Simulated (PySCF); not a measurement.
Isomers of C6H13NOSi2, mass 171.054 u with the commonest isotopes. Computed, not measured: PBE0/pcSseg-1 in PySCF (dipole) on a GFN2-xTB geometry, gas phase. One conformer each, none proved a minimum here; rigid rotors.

Question: Order these by radius of gyration √(Σ m r²/M), smallest first.
A. `[CH3:1][C:2](=[O:3])[NH:4][C:5]1=[C:6]([CH2:7][SiH3:8])[CH2:9][SiH2:10]1` with C1–C2–N4–C5 180°, C2–N4–C5–C6 179°, C5–C6–C7–Si8 92°
B. `[N:1]#[C:2][CH2:3][C@@H:4]1[CH2:5][SiH2:6][SiH2:7][CH2:8][CH2:9][O:10]1` with C2–C3–C4–C5 -63°, C3–C4–C5–Si6 -158°, C4–C5–Si6–Si7 -33°, C5–Si6–Si7–C8 72°, Si6–Si7–C8–C9 -51°
C. `[CH3:1][CH2:2][SiH2:3][C:4]#[C:5][SiH2:6][NH:7][C:8]([CH3:9])=[O:10]` with C1–C2–Si3–C4 -58°, C5–Si6–N7–C8 180°, Si6–N7–C8–C9 180°
D. `[CH3:1][CH2:2][O:3][C:4]1=[CH:5][Si@H:6]([NH:7][SiH3:8])[CH:9]=[CH:10]1` with C1–C2–O3–C4 -179°, C2–O3–C4–C5 0°, C5–Si6–N7–Si8 173°
E. `[SiH3:1][CH2:2][SiH2:3][CH2:4][CH2:5][c:6]1[n:7][cH:8][cH:9][o:10]1` with Si1–C2–Si3–C4 -174°, C2–Si3–C4–C5 -64°, Si3–C4–C5–C6 67°, C4–C5–C6–N7 -126°
F. `[CH3:1][N:2]([CH3:3])[C:4](=[O:5])[C@H:6]1[CH:7]=[CH:8][SiH2:9][SiH2:10]1` with C1–N2–C4–O5 179°, N2–C4–C6–C7 98°, C4–C6–C7–C8 82°, C7–C8–Si9–Si10 13°, C8–Si9–Si10–C6 -21°, C4–C6–Si10–Si9 -84°

Answer: F (2.325 Å), B (2.496 Å), E (2.529 Å), A (2.591 Å), D (2.956 Å), C (3.375 Å).

Question: Order these by rotational constant C, largest first.
A. `[SiH3:1][CH2:2][SiH2:3][CH2:4][CH2:5][c:6]1[n:7][cH:8][cH:9][o:10]1` with Si1–C2–Si3–C4 -174°, C2–Si3–C4–C5 -64°, Si3–C4–C5–C6 67°, C4–C5–C6–N7 -126°
B. `[N:1]#[C:2][CH2:3][C@@H:4]1[CH2:5][SiH2:6][SiH2:7][CH2:8][CH2:9][O:10]1` with C2–C3–C4–C5 -63°, C3–C4–C5–Si6 -158°, C4–C5–Si6–Si7 -33°, C5–Si6–Si7–C8 72°, Si6–Si7–C8–C9 -51°
C. `[CH3:1][N:2]([CH3:3])[C:4](=[O:5])[C@H:6]1[CH:7]=[CH:8][SiH2:9][SiH2:10]1` with C1–N2–C4–O5 179°, N2–C4–C6–C7 98°, C4–C6–C7–C8 82°, C7–C8–Si9–Si10 13°, C8–Si9–Si10–C6 -21°, C4–C6–Si10–Si9 -84°
D. `[CH3:1][CH2:2][c:3]1[cH:4][cH:5][o:6][c:7]1[N:8]([SiH3:9])[SiH3:10]` with C1–C2–C3–C4 96°
E. `[CH3:1][CH2:2][O:3][C:4]1=[CH:5][Si@H:6]([NH:7][SiH3:8])[CH:9]=[CH:10]1` with C1–C2–O3–C4 -179°, C2–O3–C4–C5 0°, C5–Si6–N7–Si8 173°
F. `[CH3:1][C:2](=[O:3])[NH:4][C:5]1=[C:6]([CH2:7][SiH3:8])[CH2:9][SiH2:10]1` with C1–C2–N4–C5 180°, C2–N4–C5–C6 179°, C5–C6–C7–Si8 92°
G. `[CH3:1][CH2:2][SiH2:3][C:4]#[C:5][SiH2:6][NH:7][C:8]([CH3:9])=[O:10]` with C1–C2–Si3–C4 -58°, C5–Si6–N7–C8 180°, Si6–N7–C8–C9 180°

Answer: C (630.7 MHz), D (589.9 MHz), B (511.1 MHz), A (492.4 MHz), F (457.7 MHz), E (345.8 MHz), G (262.4 MHz).

Question: Order these by dipole moment, largest first.
A. `[CH3:1][CH2:2][SiH2:3][C:4]#[C:5][SiH2:6][NH:7][C:8]([CH3:9])=[O:10]` with C1–C2–Si3–C4 -58°, C5–Si6–N7–C8 180°, Si6–N7–C8–C9 180°
B. `[CH3:1][N:2]([CH3:3])[C:4](=[O:5])[C@H:6]1[CH:7]=[CH:8][SiH2:9][SiH2:10]1` with C1–N2–C4–O5 179°, N2–C4–C6–C7 98°, C4–C6–C7–C8 82°, C7–C8–Si9–Si10 13°, C8–Si9–Si10–C6 -21°, C4–C6–Si10–Si9 -84°
C. `[CH3:1][CH2:2][O:3][C:4]1=[CH:5][Si@H:6]([NH:7][SiH3:8])[CH:9]=[CH:10]1` with C1–C2–O3–C4 -179°, C2–O3–C4–C5 0°, C5–Si6–N7–Si8 173°
D. `[CH3:1][CH2:2][c:3]1[cH:4][cH:5][o:6][c:7]1[N:8]([SiH3:9])[SiH3:10]` with C1–C2–C3–C4 96°
E. `[CH3:1][C:2](=[O:3])[NH:4][C:5]1=[C:6]([CH2:7][SiH3:8])[CH2:9][SiH2:10]1` with C1–C2–N4–C5 180°, C2–N4–C5–C6 179°, C5–C6–C7–Si8 92°
F. `[SiH3:1][CH2:2][SiH2:3][CH2:4][CH2:5][c:6]1[n:7][cH:8][cH:9][o:10]1` with Si1–C2–Si3–C4 -174°, C2–Si3–C4–C5 -64°, Si3–C4–C5–C6 67°, C4–C5–C6–N7 -126°

Answer: B (4.30 D), E (3.79 D), A (3.25 D), F (1.91 D), C (1.68 D), D (0.56 D).

```json
{"SMILES": "CN(C)C(=O)[C@H]1C=C[SiH2][SiH2]1", "point group": "C1", "Ia (u·Å²)": "270.63", "Ib (u·Å²)": "777.91", "Ic (u·Å²)": "801.32", "κ": "-0.97", "μa (D)": "3.67", "μb (D)": "2.14", "μc (D)": "0.67"}
{"SMILES": "CCOC1=C[Si@H](N[SiH3])C=C1", "point group": "C1", "Ia (u·Å²)": "173.22", "Ib (u·Å²)": "1355.04", "Ic (u·Å²)": "1461.61", "κ": "-0.98", "μa (D)": "1.09", "μb (D)": "1.10", "μc (D)": "0.64"}
{"SMILES": "CCc1ccoc1N([SiH3])[SiH3]", "point group": "C1", "Ia (u·Å²)": "424.30", "Ib (u·Å²)": "557.27", "Ic (u·Å²)": "856.72", "κ": "0.05", "μa (D)": "0.35", "μb (D)": "0.43", "μc (D)": "0.00"}
{"SMILES": "CC(=O)NC1=C(C[SiH3])C[SiH2]1", "point group": "C1", "Ia (u·Å²)": "353.89", "Ib (u·Å²)": "839.03", "Ic (u·Å²)": "1104.14", "κ": "-0.70", "μa (D)": "0.90", "μb (D)": "3.45", "μc (D)": "1.28"}
{"SMILES": "CC[SiH2]C#C[SiH2]NC(C)=O", "point group": "C1", "Ia (u·Å²)": "182.74", "Ib (u·Å²)": "1788.90", "Ic (u·Å²)": "1925.66", "κ": "-0.98", "μa (D)": "1.68", "μb (D)": "2.76", "μc (D)": "0.41"}
{"SMILES": "N#CC[C@@H]1C[SiH2][SiH2]CCO1", "point group": "C1", "Ia (u·Å²)": "309.36", "Ib (u·Å²)": "833.12", "Ic (u·Å²)": "988.74", "κ": "-0.83", "μa (D)": "2.57", "μb (D)": "2.54", "μc (D)": "1.19"}
{"SMILES": "[SiH3]C[SiH2]CCc1ncco1", "point group": "C1", "Ia (u·Å²)": "392.20", "Ib (u·Å²)": "769.85", "Ic (u·Å²)": "1026.33", "κ": "-0.59", "μa (D)": "1.08", "μb (D)": "0.03", "μc (D)": "1.57"}
```

Run times: 7 timed runs behind this (PBE0/pcSseg-1 NMR shielding; inputs of 23 atoms) needed 36 s to 3.8 min of wall time each (median 2.2 min), on one thread of various AMD EPYC, Arm Neoverse and Intel Xeon processors. The hosts were shared, so the times are rough.
